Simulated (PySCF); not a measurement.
Several molecules and their computed UV-vis stick spectra, shuffled. Computed, not measured: TDDFT B3LYP/def2-SVPD, vertical, gas phase, core orbitals frozen in the response in PySCF. Geometries: PBE0-D3(BJ)/def2-SVP; one conformer of each isolated species. Triplets are in the Tamm–Dancoff approximation. Atoms past krypton carry core potentials; spin–orbit coupling is left out.

A. `O=CC1=CC=C(Br)C=C1`
B. `C[N+]1(C)CC[CH2][AlH2-]1`
C. `CP1CCC([SiH3])=C1[SiH3]`
D. `[H][Sb]([H])[Br]`
E. `C=[CH][AlH2-][N+](C)(C)C`

Lowest singlet levels (six at most, fewer where fewer were computed) with oscillator strengths:

1. 5.79 eV (f 0.004); 5.93 eV (f 0.006); 6.19 eV (f 0.025); 6.20 eV (f 0.128); 6.30 eV (f 0.021); 6.57 eV (f 0.023); T1 4.19 eV
2. 5.82 eV (f 0.011); 6.18 eV (f 0.030); 6.26 eV (f 0.020); 6.53 eV (f 0.016); 6.59 eV (f 0.016); 6.76 eV (f 0.002); T1 5.69 eV
3. 4.13 eV (f 0.054); 5.38 eV (f 0.073); 5.58 eV (f 0.005); 5.75 eV (f 0.081); 5.99 eV (f 0.044); 6.11 eV (f 0.011); T1 3.40 eV
4. 3.66 eV (f 0.000); 4.63 eV (f 0.364); 4.71 eV (f 0.015); 5.24 eV (f 0.000); 5.40 eV (f 0.000); 5.62 eV (f 0.000)
5. 4.16 eV (f 0.025); 4.57 eV (f 0.005); 5.56 eV (f 0.061); 5.82 eV (f 0.031); 5.98 eV (f 0.031); 6.28 eV (f 0.012); T1 3.52 eV

Task: Which spectrum belongs to which structure?

Result: 1 = E, 2 = B, 3 = C, 4 = A, 5 = D.
- A: S1 at 3.66 eV, HOMO-1→LUMO (96%); Löwdin shares by element: HOMO carbon 40% or more, bromine 34% (atoms not listed hold the other 26%); LUMO carbon 45% or more, oxygen 19% (atoms not listed hold the other 36%); HOMO -7.33 and LUMO -2.41 eV; point group Cs, 4 of its 6 listed states under f = 0.0005.
- B: S1 at 5.82 eV, HOMO→LUMO (95%); Löwdin shares by element: HOMO carbon 50% or more, aluminium 21%, hydrogen 6% or more (atoms not listed hold the other 23%); LUMO carbon 27% or more, aluminium 14% (atoms not listed hold the other 59%); HOMO -6.57 and LUMO 0.01 eV.
- C: S1 at 4.13 eV, HOMO→LUMO (95%); Löwdin shares by element: HOMO phosphorus 51%, carbon 29% or more (atoms not listed hold the other 20%); LUMO carbon 55% or more, silicon 16% (atoms not listed hold the other 29%); HOMO -6.30 and LUMO -1.33 eV.
- D: S1 at 4.16 eV, HOMO→LUMO (97%); Löwdin shares by element: HOMO bromine 51%, antimony 35%, hydrogen 14%; LUMO antimony 56%, bromine 32%, hydrogen 12%; HOMO -7.35 and LUMO -2.26 eV; point group Cs.
- E: S1 at 5.79 eV, HOMO-1→LUMO+1 (96%); Löwdin shares by element: HOMO carbon 49% or more, aluminium 16%, hydrogen 12% or more (atoms not listed hold the other 22%); LUMO carbon 32% or more, aluminium 12% (atoms not listed hold the other 56%); HOMO -6.63 and LUMO -0.04 eV.
C and D have S1 within 0.04 eV of each other; their strongest listed levels stand at 5.75 eV (f 0.081) and 5.56 eV (f 0.061).
B and E have S1 within 0.03 eV of each other; their strongest listed levels stand at 6.18 eV (f 0.030) and 6.20 eV (f 0.128).

Time and hardware: 5 timed runs behind this (TDDFT B3LYP/def2-SVPD; inputs of 4 to 21 atoms) took 15 s to 12 min of wall time each (median 3.8 min), on one thread of Intel Xeon 6975P-C (where recorded). Some hosts were shared with other jobs, which can slow a run.
